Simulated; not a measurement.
Reactions of C2H8BNSi (`BN[SiH2]C=C`).

Program: an electronic-structure code. Geometries: PBE0-D4/def2-TZVP. ΔE: electronic, gas phase. CCSD(T)/CBS adds triple-zeta CCSD(T) − MP2 to the extrapolated MP2 energy (def2 sets, frozen cores). This one scheme is used for every species. For Se outer-core shells are correlated without core-valence functions, which leaves a few kJ/mol of doubt a bond. Scalar relativity is left out up to krypton. Each species was taken in one conformer, which may not be the lowest.

| reaction | CCSD(T)/CBS(def2) (kJ/mol) |
| --- | --- |
| `BN[SiH2]C=C` + HCl → `BN[SiH2]Cl` + ethylene | -99 |
| `BN[SiH2]C=C` + `FC([SiH3])S` → `BSC(F)[SiH3]` + `C=C[SiH2]N` | 47 |
| `BN[SiH2]C=C` → `C=CB(N)[SiH3]` | 52 |
| `BN[SiH2]C=C` + `[SiH3]C=[Se]` → `BN[SiH2][SiH3]` + `C=CC=[Se]` | 10 |
| `BN[SiH2]C=C` + `BNCC` → `BN(B)CC` + `C=C[SiH2]N` | ? |
| `BN[SiH2]C=C` + H₂ → `C=C[SiH3]` + `BN` | ? |
| `BN[SiH2]C=C` + `[CH3][Al]([CH3])[NH2]` → `B[NH][Al]([CH3])[CH3]` + `C=C[SiH2]N` | 11 |
| `BN[SiH2]C=C` + H₂ → `BN[SiH3]` + ethylene | -12 |
| `BN[SiH2]C=C` → `CN1CB[SiH2]1` | ? |
| `BN[SiH2]C=C` → `BN([SiH3])C=C` | 50 |

**Question.** Fill in the missing values. (An estimate is asked.)

**Answer.** Computed: `BN[SiH2]C=C` + `BNCC` → `BN(B)CC` + `C=C[SiH2]N`: +42.0 kJ/mol; `BN[SiH2]C=C` + H₂ → `C=C[SiH3]` + `BN`: +27.1 kJ/mol; `BN[SiH2]C=C` → `CN1CB[SiH2]1`: +228.2 kJ/mol.

Largest T1 diagnostic: 0.018, for `C=CC=[Se]`.

Wall times of runs on species here: PBE0-D4/def2-TZVP vibrational analysis (18 runs), 0.15 s to 5.3 min each. They ran on 2 to 4 threads of various AMD EPYC, Arm Neoverse and Intel Xeon processors (where recorded), plus one NVIDIA H100 GPU for one of the runs. Some shared hosts and GPUs; development build.
